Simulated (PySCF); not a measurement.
H₂F₄Ga₂, singlet, at the geometry of the source list, with bond 8-2 at 2.2 times its length; B3LYP/STO-3G (PySCF).

Here is a job for PySCF.
```python
from pyscf import gto, scf, dft

mol = gto.Mole()
mol.atom = '''
    Ga    1.265100    0.000000    0.000000
    Ga   -1.265100    0.000000   -0.000000
    H    -0.000000    1.332700   -0.000000
    F     2.082900   -0.000000    1.527400
    F     2.082900   -0.000000   -1.527400
    H    -0.000000   -1.332700   -0.000000
    F    -2.082900   -0.000000    1.527400
    F    -3.064260    0.000000   -3.360280
'''
mol.basis = 'sto-3g'
mol.charge = 0
mol.spin = 0
mol.verbose = 3
mol.build()

mf = dft.RKS(mol)
mf.xc = 'b3lyp'
mf.kernel()
mo_i, mo_e, stable_i, stable_e = mf.stability(internal=True, external=True, return_status=True, nroots=6, tol=1e-6)
print('internally stable:', stable_i, ' externally stable:', stable_e)
if not stable_e:
    umf = mf.to_uhf() if not hasattr(mf, 'xc') else mf.to_uks()
    umf.scf_summary = {}
    umf.kernel(umf.make_rdm1(mo_e, umf.mo_occ))
```

Q: Write the output that PySCF gives for this input, abridged.

A: 
```
SCF not converged.
SCF energy = -4167.48705068827
<class 'pyscf.dft.rks.RKS'> wavefunction has an internal instability
<class 'pyscf.dft.rks.RKS'> wavefunction has an real -> complex instability
<class 'pyscf.dft.rks.RKS'> wavefunction has an RHF/RKS -> UHF/UKS instability
internally stable: False  externally stable: False

SCF not converged.
SCF energy = -4197.19998212253 after 50 cycles  <S^2> = 0.016611407  2S+1 = 1.0326885
```

The run did not converge; its last values are not results.
